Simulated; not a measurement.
Neutral einsteinium inside a hard spherical wall (all orbitals vanish at R), configuration held at [Rn] 5f11 7s2 and not refilled when levels cross. All-electron calculation, scalar-relativistic Kohn-Sham, PBEsol, spin-polarised, spherical densities, finite nucleus; open shells are filled with parallel spins first (spin-orbit coupling, left out, can overturn this in heavy ions); Fermi nuclear charge, rms radius 5.85 fm (estimated from 0.836 A^(1/3) + 0.57 fm). Program: a radial shooting solver on a logarithmic mesh with Libxc functionals. Eigenvalues in eV for spin up, with the zero of energy where the potential of the charges vanishes at infinity; a dash marks a level that is unbound or too diffuse for the functional's potential to be trusted. A positive occupied level is held by the wall or, in an anion where self-interaction has pushed it up, behind a barrier. The pressure on the wall is -dE/dV.

[
 {"R (bohr)": "free", "E (hartree)": "-33786.7160", "kinetic (hartree)": "41051.861", "e(6s)": "-58.718", "e(6p)": "-25.110", "e(5f)": "-5.339", "e(7s)": "-4.090", "e(7p, empty)": "-0.835", "e(6d, empty)": "-0.755", "pressure (GPa)": "0"},
 {"R (bohr)": "20", "E (hartree)": "-33786.7160", "kinetic (hartree)": "41051.861", "e(6s)": "-58.718", "e(6p)": "-25.110", "e(5f)": "-5.339", "e(7s)": "-4.090", "e(7p, empty)": "-0.833", "e(6d, empty)": "-0.755", "pressure (GPa)": "< 0.0001"},
 {"R (bohr)": "12", "E (hartree)": "-33786.7158", "kinetic (hartree)": "41051.864", "e(6s)": "-58.698", "e(6p)": "-25.090", "e(5f)": "-5.319", "e(7s)": "-4.074", "e(7p, empty)": "-0.704", "e(6d, empty)": "-0.717", "pressure (GPa)": "0.00359"},
 {"R (bohr)": "10", "E (hartree)": "-33786.7143", "kinetic (hartree)": "41051.879", "e(6s)": "-58.608", "e(6p)": "-25.000", "e(5f)": "-5.230", "e(7s)": "-4.000", "e(7p, empty)": "-0.431", "e(6d, empty)": "-0.604", "pressure (GPa)": "0.0392"},
 {"R (bohr)": "8", "E (hartree)": "-33786.7038", "kinetic (hartree)": "41051.960", "e(6s)": "-58.219", "e(6p)": "-24.618", "e(5f)": "-4.848", "e(7s)": "-3.636", "e(7p, empty)": "0.490", "e(6d, empty)": "-0.165", "pressure (GPa)": "0.438"},
 {"R (bohr)": "7", "E (hartree)": "-33786.6834", "kinetic (hartree)": "41052.086", "e(6s)": "-57.732", "e(6p)": "-24.143", "e(5f)": "-4.368", "e(7s)": "-3.098", "e(7p, empty)": "1.650", "e(6d, empty)": "0.388", "pressure (GPa)": "1.52"},
 {"R (bohr)": "5", "E (hartree)": "-33786.4690", "kinetic (hartree)": "41053.120", "e(6s)": "-55.180", "e(6p)": "-21.742", "e(5f)": "-1.818", "e(7s)": "0.935", "e(7p, empty)": "9.155", "e(6d, empty)": "3.600", "pressure (GPa)": "25.0"},
 {"R (bohr)": "4", "E (hartree)": "-33785.9181", "kinetic (hartree)": "41055.593", "e(6s)": "-51.510", "e(6p)": "-18.366", "e(5f)": "2.019", "e(7s)": "8.933", "e(7p, empty)": "22.261", "e(6d, empty)": "8.730", "pressure (GPa)": "150"},
 {"R (bohr)": "3.5", "E (hartree)": "-33785.1314", "kinetic (hartree)": "41059.095", "e(6s)": "-47.711", "e(6p)": "-14.728", "e(5f)": "6.173", "e(7s)": "18.573", "e(7p, empty)": "36.704", "e(6d, empty)": "14.348", "pressure (GPa)": "442"},
 {"R (bohr)": "3", "E (hartree)": "-33783.2399", "kinetic (hartree)": "41067.261", "e(6s)": "-40.791", "e(6p)": "-7.538", "e(5f)": "14.017", "e(7s)": "38.372", "e(7p, empty)": "64.138", "e(6d, empty)": "25.261", "pressure (GPa)": "1520"},
 {"R (bohr)": "2", "E (hartree)": "-33761.6879", "kinetic (hartree)": "41148.870", "e(6s)": "6.907", "e(6p)": "51.641", "e(5f)": "64.605", "e(7s)": "194.71", "e(7p, empty)": "255.06", "e(6d, empty)": "109.46", "pressure (GPa)": "34000"}
]

Cost: 11 timed runs behind this needed 0.32 to 0.42 s of wall time each (median 0.37 s), on one thread (processor not recorded).
